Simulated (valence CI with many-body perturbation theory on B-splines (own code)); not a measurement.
Results of a calculation; reference values are marked as such.
Sensitivity of CI+MBPT for Rn XXIII

Level of theory: valence CI with perturbative core correlation (CI+MBPT): four valence electrons over a frozen Dirac-Fock core [Kr] 4d10 4f14, radial functions for each j: 6 s, 6 p, 5 d, 3 f, 1 g, with the one-electron correlation potential Σ1 (screened to all orders), the two-electron term Σ2, the three-electron term Σ3, Breit, model QED; selected single and double excitations, second order for the rest, scaled by the run's own slope (own B-spline code, finite nucleus).

No measured spectrum was set against this ion. As an estimate, levels hold to about 250 cm⁻¹ or 0.2 % of their energy and the worst to 1 %, as in measured heavy ions of charge 2 to 7. The list stops below the first excitations out of the core.

The reference run has the lowest level (5s^2 5p1/2^2) J=0 and an ionisation energy of 630.573 eV. Its largest variational space holds 6116 state functions.

Levels are named by their leading jj configuration (3d3/2^4 stands for four electrons in 3d with j = 3/2), which in mixed levels can hold well under half, so a name can repeat and another be missing.

Changed runs:
A. size limit of the variational space 10000 → 1500; second order for the rest on → off
B. highest l in the core sums 6 → 3
C. hole-hole ladder in Σ2 on → off; screening of Σ1 on → off
D. closed core [Kr] 4d10 4f14 → [Kr] 4d10 4f14 5s1 (bad on purpose)

Excitation energies of the reference run in cm⁻¹, and shifts in cm⁻¹:

```
                 Level  Reference         A       B       C
(5s^2 5p1/2 5p3/2) J=1     322054       +35   -1308    +769
(5s^2 5p1/2 5p3/2) J=2     340304      +204    -788    +801
    (5s^2 5p3/2^2) J=2     676695      +136   -1940   +1636
    (5s^2 5p3/2^2) J=0     716570      +2.1    -799   +1742
(5s 5p1/2^2 5p3/2) J=2     752537      +291   -3265   +1041
Ionisation energy (eV)    630.573  -5.9e-05  -0.510  +0.314
```

Run D: It gave no result: the perturbation theory needs a core of closed shells. The program said: "the core must hold closed shells only".

Time and hardware: 4 of the runs behind this took 35 to 66 s of wall time each, on one thread of Arm Neoverse V2. The hosts were shared, so the times are rough.
